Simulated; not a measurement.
Consider the formal exchange of groups at the Si–P bond: `[SiH3]P` + `FC1N[SiH2]1` → `FC1([SiH3])N[SiH2]1` + PH₃.

Isolated molecules relaxed with PBE0-D4/def2-TZVP; ΔE leaves out vibrations. CCSD(T)/CBS is the MP2 limit (def2-TZVPP, def2-QZVPP) plus CCSD(T) − MP2 in def2-TZVPP, frozen cores. This one scheme is used for every species. DFT in def2-TZVPP. B3LYP here is the variant with VWN-RPA as its local correlation; programs differ in this.

```tsv
level	ΔE (kJ/mol)	difference from CCSD(T)/CBS
PBE-D4	30.8	4.1
PBE0-D4	33.4	6.7
B3LYP-D4	24.8	-1.9
PBE	34.2	7.5
r2SCAN	30.5	3.8
B3LYP	30.1	3.4
HF/def2-QZVPP	33.1	6.4
SCS-MP2/def2-QZVPP	25.8	-0.9
HF/CBS(def2)	33.1	6.4
CCSD/CBS(def2)	28.2	1.5
CCSD(T)/CBS	26.7	0
```

Largest T1 diagnostic among the species: 0.014.

In def2-TZVPP, CCSD(T) changes the Hartree–Fock value by −6.7 kJ/mol (the triples alone add −1.5 kJ/mol) and MP2 changes it by −6.9 kJ/mol. The D4 term adds −5.4 kJ/mol with B3LYP and −3.1 kJ/mol with PBE0; it sums over pairs of atoms, weighted by their polarisabilities, and B3LYP, whose exchange is more repulsive, gets the larger term.

CCSD(T)/CBS has its own doubt, a few kJ/mol and more with outer-core shells, so smaller differences from it don't rank the levels.

Wall-clock times of runs on species here (4 to 11 atoms): PBE-D4/def2-TZVPP single point (4 runs), 0.7 to 2.8 s each on 2 to 4 threads; PBE0-D4/def2-TZVP vibrational analysis (3 runs), 8.5 to 98 s each on 2 threads. The processor was Arm Neoverse V1 (where recorded). Some hosts were shared with other jobs. The program was a development build.
